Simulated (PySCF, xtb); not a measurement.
Ga(H)(F)2(AsH3) (AsF₂GaH₄), SMILES [AsH3].[F][GaH][F] (of its parts, which are bonded in the computed structure), neutral, multiplicity 1.

xtb with GFN2-xTB at its own geometry gives an orbital gap of 5.79 eV and a dipole moment of 4.23 D.

Coordinates come from a B3LYP-D3(BJ)/def2-SVP optimisation. The structure was generated by enumeration; whether it is a known compound was not checked.

Question: What does PBE/def2-TZVP in PySCF give? (Estimate from the structure and the level; the computed values follow.)

Answer: gap 6.05 eV (levels -7.45 and -1.40 eV), dipole 4.53 D.
